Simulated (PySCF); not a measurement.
Job file and geometry (Å, from GFN2-xTB) of an NMR shielding run on SMILES C#C[Si@@H]([SeH])CCO[SiH3], C4H10OSeSi2, PySCF 2.14.0, density-fitted response routines, GIAO PBE0/pcSseg-1 NMR shielding, non-relativistic, gas phase; density fitting, a coarse starting grid and PySCF grid level 2 are the driver's defaults:

```
$ OMP_NUM_THREADS=1 python probes_run.py task.json out

{"job": {"kind": "nmr", "xc": "PBE0", "basis": "pcSseg-1"}, "charge": 0, "multiplicity": 1}
C      0.872325     0.696035     2.849226
C      1.068329     0.687641     1.662816
Si     1.414593     0.652736    -0.153112
Se     3.729307     0.708711    -0.411504
C      0.805861    -0.982376    -0.927457
C     -0.669724    -0.775276    -1.211398
O     -1.158960     0.132951    -0.261686
Si    -2.697893     0.453326     0.150140
H      0.691602     0.707813     3.885793
H      0.998663     1.867353    -0.847156
H      3.958024    -0.676399    -0.127685
H      1.343632    -1.246538    -1.836358
H      0.941239    -1.795531    -0.213850
H     -1.235873    -1.712064    -1.164376
H     -0.810452    -0.346298    -2.210685
H     -2.452395     1.362995     1.254170
H     -3.382940    -0.787985     0.521913
H     -3.424098     1.059224    -0.970446
```

Question: Write the output of this run.

Answer: 
```
coarse grid: 70776 points
cycle   1  E = -3212.9644932937  dE = -1.912e-01  |g| = 9.727e-01  |ddm| = 4.015e+00
cycle   2  E = -3212.8453949337  dE =  1.191e-01  |g| = 1.140e+00  |ddm| = 1.617e+00
cycle   3  E = -3213.0665272554  dE = -2.211e-01  |g| = 3.014e-01  |ddm| = 1.189e+00
cycle   4  E = -3213.0814498539  dE = -1.492e-02  |g| = 9.180e-02  |ddm| = 2.634e-01
cycle   5  E = -3213.0829158873  dE = -1.466e-03  |g| = 5.298e-02  |ddm| = 9.770e-02
cycle   6  E = -3213.0835928821  dE = -6.770e-04  |g| = 8.556e-03  |ddm| = 3.792e-02
cycle   7  E = -3213.0836099370  dE = -1.705e-05  |g| = 1.497e-03  |ddm| = 8.315e-03
cycle   8  E = -3213.0836103976  dE = -4.605e-07  |g| = 5.035e-04  |ddm| = 2.006e-03
final grid: 146688 points
cycle   9  E = -3213.0836199419  dE = -2.609e-08  |g| = 6.294e-04  |ddm| = 2.498e-03
cycle  10  E = -3213.0836198479  dE =  9.391e-08  |g| = 8.726e-04  |ddm| = 1.554e-03
cycle  11  E = -3213.0836200448  dE = -1.969e-07  |g| = 1.753e-04  |ddm| = 8.798e-04
cycle  12  E = -3213.0836200526  dE = -7.831e-09  |g| = 2.114e-05  |ddm| = 1.289e-04
cycle  13  E = -3213.0836200527  dE = -1.132e-10  |g| = 3.721e-06  |ddm| = 2.404e-05
converged SCF energy = -3213.0836200527

GIAO shielding tensors (ppm)
atom      isotropic    diamagn.    paramagn.     s11        s22        s33       span
  0 C       83.811     262.124    -178.313      2.731     15.096    233.606    230.874
  1 C       94.317     260.194    -165.876    -14.000      4.967    291.984    305.984
  2 Si     389.604     877.630    -488.026    359.539    386.549    422.725     63.186
  3 Se    2140.732    2999.647    -858.915   1989.627   2029.027   2403.540    413.913
  4 C      156.383     255.643     -99.260    122.656    164.073    182.420     59.765
  5 C      122.898     242.541    -119.643     93.650    109.554    165.492     71.842
  6 O      303.384     404.192    -100.807    268.925    296.598    344.630     75.705
  7 Si     386.310     881.254    -494.944    341.404    349.235    468.289    126.885
  8 H       29.497      33.978      -4.481     24.344     24.985     39.164     14.820
  9 H       26.540      28.117      -1.577     22.235     26.137     31.248      9.013
 10 H       31.575      29.966       1.609     21.900     27.111     45.714     23.814
 11 H       30.333      30.773      -0.440     25.164     30.242     35.594     10.431
 12 H       29.580      32.559      -2.979     26.130     29.516     33.096      6.966
 13 H       27.715      29.949      -2.234     22.567     27.848     32.729     10.162
 14 H       27.735      29.798      -2.063     22.446     27.648     33.111     10.664
 15 H       26.761      30.863      -4.102     22.449     26.522     31.311      8.862
 16 H       26.886      29.921      -3.034     23.431     25.108     32.121      8.690
 17 H       26.896      29.232      -2.335     23.355     24.901     32.433      9.078
```

Relativistic effects, spin–orbit coupling among them, are left out; they matter for Se and for the light atoms bonded to it.

Size and cost of the density-fitted run: 224 basis functions, 91 s wall time on 1 thread of an Arm Neoverse N1, shared host; peak memory 1.1 GiB.
